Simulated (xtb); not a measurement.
xtb input (GFN1-xTB):

```bash
xtb mol.xyz --gfn 1 --sp --chrg 0 --uhf 1
```
mol.xyz:
```
22

C      1.93424009    -1.25633118     0.56422611
C      1.35400879    -0.00938161    -0.00690467
C      1.79728158     1.29899351     0.55194508
C      0.14523794    -0.04909097    -0.88051020
C     -1.18511202     0.33254076    -0.18503107
C     -1.49374183    -0.59563889     0.98801565
C     -2.32954928     0.34084526    -1.19682156
H      3.02518370    -1.19399454     0.63842172
H      1.68242249    -2.13299089    -0.03518917
H      1.57327505    -1.45468824     1.58647328
H      1.54794594     2.12965949    -0.11293305
H      2.87647779     1.31543050     0.73051600
H      1.32292870     1.51814828     1.52220912
H      0.02847484    -1.04841423    -1.31302582
H      0.27971456     0.64381219    -1.72193563
H     -1.07128620     1.34919703     0.20707016
H     -2.43821888    -0.32464541     1.46454769
H     -0.71243928    -0.55629457     1.74796736
H     -1.57679130    -1.63229987     0.64920179
H     -3.26754489     0.65065837    -0.73113219
H     -2.12328911     1.02236429    -2.02483197
H     -2.48104482    -0.65756384    -1.61687512
```

Output:

```
           -------------------------------------------------
          |                Calculation Setup                |
           -------------------------------------------------

           -------------------------------------------------
          |                 G F N 1 - x T B                 |
           -------------------------------------------------

        Reference                      10.1021/acs.jctc.7b00118
      * Hamiltonian:
        H0-scaling (s, p, d)           1.850000    2.250000    2.000000
        zeta-weighting                 0.000000
      * Dispersion:
        s8                             2.400000
        a1                             0.630000
        a2                             5.000000
        s9                             0.000000
      * Repulsion:
        kExp                           1.500000
        rExp                           1.000000
      * Coulomb:
        alpha                          2.000000
        third order                    atomic
        anisotropic                    false
      * Halogen bond correction:
        rad-scale                      1.300000
        damping                        0.440000

          ...................................................
          :                      SETUP                      :
          :.................................................:
          :  # basis functions                  58          :
          :  # atomic orbitals                  58          :
          :  # shells                           44          :
          :  # electrons                        43          :
          :  # halogen bonds                     0          :
          :  max. iterations                   250          :
          :  Hamiltonian                  GFN1-xTB          :
          :  restarted?                      false          :
          :  GBSA solvation                  false          :
          :  PC potential                    false          :
          :  electronic temp.          300.0000000     K    :
          :  accuracy                    1.0000000          :
          :  -> integral cutoff          0.2500000E+02      :
          :  -> integral neglect         0.1000000E-07      :
          :  -> SCF convergence          0.1000000E-05 Eh   :
          :  -> wf. convergence          0.2000000E-04 e    :
          :  Broyden damping             0.4000000          :
          :  net charge                          0          :
          :  unpaired electrons                  1          :
          ...................................................

 iter      E             dE          RMSdq      gap      omega  full diag
   1    -23.1284324 -0.231284E+02  0.790E+00    4.05       0.0  T
   2    -23.1612299 -0.327975E-01  0.482E+00    4.88       1.0  T
   3    -23.1620567 -0.826765E-03  0.459E-01    5.08       1.0  T
   4    -23.1632200 -0.116327E-02  0.707E-02    4.99       1.0  T
   5    -23.1632483 -0.283935E-04  0.488E-03    4.99       4.4  T
   6    -23.1632485 -0.137689E-06  0.988E-04    4.99      21.6  T
   7    -23.1632485 -0.503383E-08  0.187E-04    4.99     114.2  T
   8    -23.1632485 -0.188599E-09  0.282E-05    4.99     755.1  T

   *** convergence criteria satisfied after 8 iterations ***

         #    Occupation            Energy/Eh            Energy/eV
      -------------------------------------------------------------
         1        2.0000           -0.6579560             -17.9039
       ...           ...                  ...                  ...
        16        2.0000           -0.4943211             -13.4512
        17        2.0000           -0.4863775             -13.2350
        18        2.0000           -0.4783703             -13.0171
        19        2.0000           -0.4728757             -12.8676
        20        2.0000           -0.4634723             -12.6117
        21        2.0000           -0.4605943             -12.5334
        22        1.0000           -0.3175648              -8.6414 (HOMO)
        23                         -0.1343429              -3.6557 (LUMO)
        24                         -0.1305159              -3.5515
        25                         -0.1237484              -3.3674
        26                         -0.1176408              -3.2012
        27                         -0.1039171              -2.8277
       ...                                ...                  ...
        58                          0.4948641              13.4659
      -------------------------------------------------------------
                  HL-Gap            0.1832219 Eh            4.9857 eV
             Fermi-level           -0.3075167 Eh           -8.3680 eV

 SCC (total)                   0 d,  0 h,  0 min,  0.020 sec
 SCC setup                      ...        0 min,  0.000 sec (  0.667%)
 Dispersion                     ...        0 min,  0.000 sec (  0.400%)
 classical contributions        ...        0 min,  0.000 sec (  0.190%)
 integral evaluation            ...        0 min,  0.005 sec ( 26.093%)
 iterations                     ...        0 min,  0.004 sec ( 18.401%)
 molecular gradient             ...        0 min,  0.010 sec ( 53.291%)
 printout                       ...        0 min,  0.000 sec (  0.887%)

         :::::::::::::::::::::::::::::::::::::::::::::::::::::
         ::                     SUMMARY                     ::
         :::::::::::::::::::::::::::::::::::::::::::::::::::::
         :: total energy             -22.847628357037 Eh    ::
         :: gradient norm              0.017576663723 Eh/a0 ::
         :: HOMO-LUMO gap              4.985721881835 eV    ::
         ::.................................................::
         :: SCC energy               -23.163248492818 Eh    ::
         :: -> electrostatic           0.000638418027 Eh    ::
         :: repulsion energy           0.324742770332 Eh    ::
         :: dispersion energy         -0.009122634550 Eh    ::
         :: halogen bond corr.         0.000000000000 Eh    ::
         :: add. restraining           0.000000000000 Eh    ::
         :: total charge              -0.000000000000 e     ::
         :::::::::::::::::::::::::::::::::::::::::::::::::::::

           -------------------------------------------------
          |                Property Printout                |
           -------------------------------------------------

    * Orbital Energies and Occupations

         #    Occupation            Energy/Eh            Energy/eV
      -------------------------------------------------------------
         1        2.0000           -0.6579560             -17.9039
       ...           ...                  ...                  ...
        10        2.0000           -0.5413290             -14.7303
        11        2.0000           -0.5285735             -14.3832
        12        2.0000           -0.5224693             -14.2171
        13        2.0000           -0.5161325             -14.0447
        14        2.0000           -0.5072753             -13.8037
        15        2.0000           -0.5052756             -13.7492
        16        2.0000           -0.4943211             -13.4512
        17        2.0000           -0.4863775             -13.2350
        18        2.0000           -0.4783703             -13.0171
        19        2.0000           -0.4728757             -12.8676
        20        2.0000           -0.4634723             -12.6117
        21        2.0000           -0.4605943             -12.5334
        22        1.0000           -0.3175648              -8.6414 (HOMO)
        23                         -0.1343429              -3.6557 (LUMO)
        24                         -0.1305159              -3.5515
        25                         -0.1237484              -3.3674
        26                         -0.1176408              -3.2012
        27                         -0.1039171              -2.8277
        28                         -0.0906441              -2.4666
        29                         -0.0773445              -2.1046
        30                         -0.0713060              -1.9403
        31                         -0.0565982              -1.5401
        32                         -0.0543102              -1.4779
        33                         -0.0497589              -1.3540
       ...                                ...                  ...
        58                          0.4948641              13.4659
      -------------------------------------------------------------
                  HL-Gap            0.1832219 Eh            4.9857 eV
             Fermi-level           -0.3075167 Eh           -8.3680 eV

  Mulliken/CM5 charges         n(s)   n(p)   n(d)
     1C    -0.07647 -0.22065   1.006  3.070  0.000
     2C    -0.05358 -0.08325   1.100  2.954  0.000
     3C    -0.07859 -0.22263   1.005  3.073  0.000
     4C    -0.04761 -0.15078   1.034  3.014  0.000
     5C     0.00503 -0.06921   1.055  2.940  0.000
     6C    -0.09146 -0.24049   1.010  3.081  0.000
     7C    -0.09143 -0.24079   1.012  3.080  0.000
     8H     0.03110  0.08264   0.969  0.000  0.000
     9H     0.02905  0.08124   0.971  0.000  0.000
    10H     0.03460  0.08539   0.965  0.000  0.000
    11H     0.02931  0.08148   0.971  0.000  0.000
    12H     0.03029  0.08204   0.970  0.000  0.000
    13H     0.03489  0.08573   0.965  0.000  0.000
    14H     0.02456  0.08134   0.975  0.000  0.000
    15H     0.02923  0.08513   0.971  0.000  0.000
    16H     0.01879  0.07785   0.981  0.000  0.000
    17H     0.02841  0.08019   0.972  0.000  0.000
    18H     0.03038  0.08350   0.970  0.000  0.000
    19H     0.02703  0.07933   0.973  0.000  0.000
    20H     0.02994  0.08161   0.970  0.000  0.000
    21H     0.02891  0.08062   0.971  0.000  0.000
    22H     0.02761  0.07970   0.972  0.000  0.000

Wiberg/Mayer (AO) data.
largest (>0.10) Wiberg bond orders for each atom

 ---------------------------------------------------------------------------
     #   Z sym  total        # sym  WBO       # sym  WBO       # sym  WBO
 ---------------------------------------------------------------------------
     1   6 C    3.997 --     2 C    1.057     9 H    0.981     8 H    0.972
                            10 H    0.952
     2   6 C    3.352 --     1 C    1.057     3 C    1.055     4 C    1.052
     3   6 C    3.997 --     2 C    1.055    11 H    0.981    12 H    0.975
                            13 H    0.953
     4   6 C    3.996 --     2 C    1.052    14 H    0.975    15 H    0.960
                             5 C    0.953
     5   6 C    3.992 --     6 C    1.010     7 C    1.009    16 H    0.974
                             4 C    0.953
     6   6 C    3.997 --     5 C    1.010    19 H    0.987    17 H    0.985
                            18 H    0.984
     7   6 C    3.996 --     5 C    1.009    22 H    0.987    21 H    0.986
                            20 H    0.984
     8   1 H    1.008 --     1 C    0.972
     9   1 H    1.008 --     1 C    0.981
    10   1 H    1.008 --     1 C    0.952
    11   1 H    1.006 --     3 C    0.981
    12   1 H    1.008 --     3 C    0.975
    13   1 H    1.006 --     3 C    0.953
    14   1 H    1.007 --     4 C    0.975
    15   1 H    1.010 --     4 C    0.960
    16   1 H    1.008 --     5 C    0.974
    17   1 H    1.005 --     6 C    0.985
    18   1 H    1.006 --     6 C    0.984
    19   1 H    1.003 --     6 C    0.987
    20   1 H    1.005 --     7 C    0.984
    21   1 H    1.005 --     7 C    0.986
    22   1 H    1.004 --     7 C    0.987
 ---------------------------------------------------------------------------

Topologies differ in total number of bonds
Writing topology from bond orders to xtbtopo.mol

 dipole moment from electron density (au)
     X       Y       Z
  -0.0813   0.0277   0.1218  total (Debye):    0.379

           -------------------------------------------------
Note: The following floating-point exceptions are signalling: IEEE_DENORMAL
normal termination of xtb
          | TOTAL ENERGY              -22.847628357037 Eh   |
          | GRADIENT NORM               0.017576663723 Eh/α |
          | HOMO-LUMO GAP               4.985721881835 eV   |
           -------------------------------------------------

------------------------------------------------------------------------
------------------------------------------------------------------------
 total:
 SCF:
```
